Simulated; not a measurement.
Values are calculated unless marked as measured or tabulated.
All-electron atom: Cd+ in [Kr] 4d10 5s1. Level of theory: Dirac Kohn-Sham, PBE, spin-unpolarised, spherical densities, point nucleus (a radial shooting solver on a logarithmic mesh with Libxc functionals).

Normalised radial functions P(r) = r R(r) (large component), r in bohr:

| r | 4p3/2 | 4d3/2 | 5s1/2 |
|---|---|---|---|
| 0.002836 | 0.0043 | 0.0000 | 0.0359 |
| 0.003276 | 0.0057 | 0.0001 | 0.0402 |
| 0.003783 | 0.0074 | 0.0001 | 0.0448 |
| 0.004369 | 0.0097 | 0.0001 | 0.0496 |
| 0.005046 | 0.0127 | 0.0002 | 0.0548 |
| 0.005827 | 0.0166 | 0.0003 | 0.0601 |
| 0.00673 | 0.0215 | 0.0004 | 0.0654 |
| 0.007772 | 0.0279 | 0.0006 | 0.0705 |
| 0.008976 | 0.0359 | 0.0008 | 0.0753 |
| 0.01028 | 0.0455 | 0.0012 | 0.0792 |
| 0.01188 | 0.0581 | 0.0018 | 0.0822 |
| 0.01372 | 0.0738 | 0.0026 | 0.0837 |
| 0.01584 | 0.0931 | 0.0038 | 0.0830 |
| 0.01829 | 0.1163 | 0.0056 | 0.0797 |
| 0.02113 | 0.1441 | 0.0081 | 0.0730 |
| 0.0244 | 0.1764 | 0.0118 | 0.0622 |
| 0.02818 | 0.2132 | 0.0169 | 0.0470 |
| 0.03254 | 0.2536 | 0.0241 | 0.0271 |
| 0.03758 | 0.2962 | 0.0341 | 0.0025 |
| 0.0434 | 0.3382 | 0.0476 | -0.0258 |
| 0.04973 | 0.3740 | 0.0647 | -0.0546 |
| 0.05743 | 0.4027 | 0.0884 | -0.0850 |
| 0.06632 | 0.4154 | 0.1187 | -0.1119 |
| 0.0766 | 0.4046 | 0.1567 | -0.1310 |
| 0.08846 | 0.3629 | 0.2027 | -0.1375 |
| 0.1022 | 0.2840 | 0.2559 | -0.1272 |
| 0.118 | 0.1657 | 0.3143 | -0.0972 |
| 0.1363 | 0.0112 | 0.3739 | -0.0476 |
| 0.1574 | -0.1680 | 0.4285 | 0.0175 |
| 0.1817 | -0.3516 | 0.4696 | 0.0893 |
| 0.2082 | -0.5033 | 0.4868 | 0.1514 |
| 0.2405 | -0.6093 | 0.4718 | 0.1962 |
| 0.2777 | -0.6283 | 0.4133 | 0.2049 |
| 0.3207 | -0.5381 | 0.3053 | 0.1681 |
| 0.3704 | -0.3345 | 0.1482 | 0.0856 |
| 0.4277 | -0.0365 | -0.0498 | -0.0305 |
| 0.494 | 0.3147 | -0.2725 | -0.1569 |
| 0.5705 | 0.6620 | -0.4969 | -0.2631 |
| 0.6589 | 0.9464 | -0.6976 | -0.3195 |
| 0.7609 | 1.1200 | -0.8500 | -0.3050 |
| 0.8788 | 1.1604 | -0.9365 | -0.2140 |
| 1.007 | 1.0846 | -0.9529 | -0.0692 |
| 1.163 | 0.9174 | -0.9080 | 0.1215 |
| 1.343 | 0.7068 | -0.8145 | 0.3188 |
| 1.551 | 0.4967 | -0.6915 | 0.4924 |
| 1.791 | 0.3175 | -0.5570 | 0.6189 |
| 2.068 | 0.1836 | -0.4256 | 0.6850 |
| 2.389 | 0.0952 | -0.3077 | 0.6878 |
| 2.759 | 0.0437 | -0.2093 | 0.6339 |
| 3.186 | 0.0174 | -0.1328 | 0.5381 |
| 3.68 | 0.0059 | -0.0780 | 0.4202 |
| 4.216 | 0.0018 | -0.0434 | 0.3066 |
| 4.868 | 0.0004 | -0.0210 | 0.1994 |
| 5.623 | 0.0001 | -0.0090 | 0.1159 |
| 6.493 | 0.0000 | -0.0033 | 0.0592 |
| 7.499 | 0.0000 | -0.0010 | 0.0261 |
| 8.661 | 0.0000 | -0.0003 | 0.0098 |

4p3/2: eigenvalue -73.982 eV, 2 radial nodes at r = 0.138, 0.434 bohr, <r> = 0.970 bohr, 90 % of the charge inside 1.43 bohr. 4d3/2: eigenvalue -20.932 eV, 1 radial node at r = 0.413 bohr, <r> = 1.26 bohr, 90 % of the charge inside 2.00 bohr. 5s1/2: eigenvalue -13.057 eV, 4 radial nodes at r = 0.0381, 0.152, 0.413, 1.06 bohr, <r> = 2.65 bohr, 90 % of the charge inside 3.93 bohr.

Run time: the run behind this took 0.09 s on one thread (processor not recorded).
